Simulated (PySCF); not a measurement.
Screening by computed properties: pick the candidate that meets the target.

All species are isolated and taken at one optimised geometry, non-relativistic unless stated; the electronic structure was computed with PySCF and density fitting.

The conformers computed, where there is a choice (atom-mapped SMILES and torsion angles):
- `[CH2:1]=[CH:2][C@H:3]([CH2:4][F:5])[C:6](=[O:7])[O:8][CH3:9]`: C1–C2–C3–C4 -131°, C2–C3–C4–F5 169°, C2–C3–C6–O7 75°, C3–C6–O8–C9 178°
- `[CH:1]#[C:2][CH2:3][Si+:4]([CH3:5])[CH3:6]`: C2–C3–Si4–C5 28°
- `[F:1][C:2]([F:3])=[C:4]([F:5])[CH2:6][CH:7]=[S:8]`: C2–C4–C6–C7 -110°, C4–C6–C7–S8 133°
- `[CH2:1]=[CH:2][CH2:3][C:4](=[O:5])[CH:6]=[CH2:7]`: C1–C2–C3–C4 113°, C2–C3–C4–O5 113°, C3–C4–C6–C7 -178°
- `[CH2:1]=[CH:2]/[CH:3]=[C:4](\[CH3:5])[CH:6]=[O:7]`: C1–C2–C3–C4 180°, C3–C4–C6–O7 0°

The conformers of `O=C1CCOC[C@H]1CF` aren't listed.

Task: Wanted: static isotropic polarisability below 74 au (PBE0/def2-SVPD) and electronic spatial extent ⟨r²⟩ about the centre of nuclear charge above 930 bohr² (PBE0/def2-SVPD), at GFN2-xTB geometries. Which candidate meets both?
A. `C#CC[Si+](C)C`
B. `C(F)(CC=S)=C(F)F`
C. `C=CCC(=O)C=C`
D. `C(/C=C(/C=O)C)=C`
E. `C=C[C@H](CF)C(=O)OC`

Result: B. Computed values:
```csv
species,static isotropic polarisability,electronic spatial extent ⟨r²⟩ about the centre of nuclear charge
C(F)(CC=S)=C(F)F,72.7 au,1415 bohr²
C=CCC(=O)C=C,76.3 au,878 bohr²
C#CC[Si+](C)C,77.9 au,914 bohr²
C=C[C@H](CF)C(=O)OC,80.5 au,1351 bohr²
C(/C=C(/C=O)C)=C,85.8 au,954 bohr²
```

Task: Wanted: smallest rotational constant below 0.8 GHz (GFN2-xTB) and HOMO energy above -7.1 eV (PBE0/def2-SVPD), at GFN2-xTB geometries. Which candidate meets both?
A. `C=C[C@H](CF)C(=O)OC`
B. `C(F)(CC=S)=C(F)F`
C. `C(/C=C(/C=O)C)=C`
D. `C#CC[Si+](C)C`
E. `C=CCC(=O)C=C`

Result: B. Computed values:
| species | smallest rotational constant | HOMO energy |
| --- | --- | --- |
| C(F)(CC=S)=C(F)F | 0.718 GHz | -6.87 eV |
| C=C[C@H](CF)C(=O)OC | 0.906 GHz | -7.83 eV |
| C(/C=C(/C=O)C)=C | 1.213 GHz | -7.02 eV |
| C#CC[Si+](C)C | 1.304 GHz | -11.89 eV |
| C=CCC(=O)C=C | 1.385 GHz | -7.21 eV |

Task: Wanted: HOMO–LUMO gap above 5 eV (PBE0/def2-SVPD) and dipole moment above 3.5 D (PBE0/def2-SVPD), at GFN2-xTB geometries. Which candidate meets both?
A. `C=CCC(=O)C=C`
B. `C=C/C=C(\C)C=O`
C. `C=C[C@H](CF)C(=O)OC`
D. `CC1=CCCC1=O`

Result: D. Computed values:
```
            species  HOMO–LUMO gap  dipole moment
     C=C/C=C(\C)C=O        4.71 eV         3.44 D
       C=CCC(=O)C=C        5.35 eV         2.78 D
        CC1=CCCC1=O        5.84 eV         3.65 D
C=C[C@H](CF)C(=O)OC        7.28 eV         2.34 D
```

Task: Wanted: lowest triplet excitation (Tamm–Dancoff) below 2.6 eV (TDA PBE0/def2-SVPD) and lowest singlet excitation below 2.7 eV (TDDFT PBE0/def2-SVPD), at GFN2-xTB geometries. Which candidate meets both?
A. `C=CCC(=O)C=C`
B. `CC1=CCCC1=O`
C. `C(/C=O)(C)=C\C=C`
D. `FC(F)=C(F)CC=S`
E. `FC[C@H]1C(=O)CCOC1`
F. `C#CC[Si+](C)C`
G. `C=C[C@H](CF)C(=O)OC`

Result: D. Computed values:
```
            species  lowest triplet excitation (Tamm–Dancoff)  lowest singlet excitation
     FC(F)=C(F)CC=S                                   1.86 eV                    2.40 eV
   C(/C=O)(C)=C\C=C                                   2.39 eV                    3.36 eV
      C#CC[Si+](C)C                                   2.83 eV                    3.04 eV
       C=CCC(=O)C=C                                   3.07 eV                    3.55 eV
        CC1=CCCC1=O                                   3.42 eV                    3.90 eV
 FC[C@H]1C(=O)CCOC1                                   3.76 eV                    4.35 eV
C=C[C@H](CF)C(=O)OC                                   4.35 eV                    5.78 eV
```

Time and hardware: 7 timed runs behind this (TDDFT PBE0/def2-SVPD; inputs of 11 to 18 atoms) took 21 to 94 s of wall time each (median 29 s), on one thread of various Arm Neoverse and Intel Xeon processors (where recorded). Some hosts were shared with other jobs.
